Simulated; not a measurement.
Values are calculated unless marked as measured or tabulated.
Task: The mean radii <r> (bohr) of the occupied orbitals of an atom or ion are listed with their occupations. Level of theory: Dirac Kohn-Sham, relativistic LDA (MacDonald-Vosko exchange, VWN5 correlation), spin-unpolarised, spherical densities, finite nucleus; Fermi nuclear charge, rms radius of each element as measured or else 0.836 A^(1/3) + 0.57 fm (a radial shooting solver on a logarithmic mesh with Libxc functionals).

| orbital | occ. | <r> |
|---|---|---|
| 1s1/2 | 2 | 0.01330 |
| 2s1/2 | 2 | 0.05495 |
| 2p1/2 | 2 | 0.04435 |
| 2p3/2 | 4 | 0.05478 |
| 3s1/2 | 2 | 0.1429 |
| 3p1/2 | 2 | 0.1339 |
| 3p3/2 | 4 | 0.1526 |
| 3d3/2 | 4 | 0.1312 |
| 3d5/2 | 6 | 0.1367 |
| 4s1/2 | 2 | 0.3078 |
| 4p1/2 | 2 | 0.3050 |
| 4p3/2 | 4 | 0.3403 |
| 4d3/2 | 4 | 0.3340 |
| 4d5/2 | 6 | 0.3442 |
| 4f5/2 | 6 | 0.3260 |
| 4f7/2 | 8 | 0.3307 |
| 5s1/2 | 2 | 0.5918 |
| 5p1/2 | 1 | 0.6027 |

Name the element and its charge. Open shells, if any, fill j = l - 1/2 first.

Result: Z = 94, plutonium, charge +31: Pu31+ in [Kr] 4d10 4f14 5s2 5p1. The 1s radius gives Z: for a bare nucleus <r> = (2 gamma + 1)/(2Z) with gamma = sqrt(1 - (Z/c)^2), 0.01306 bohr for Z = 94, and screening makes it slightly larger (0.01330 here). The occupations add up to 63, and the charge is Z minus that.

The calculation behind this needed 0.13 s on one thread (processor not recorded).
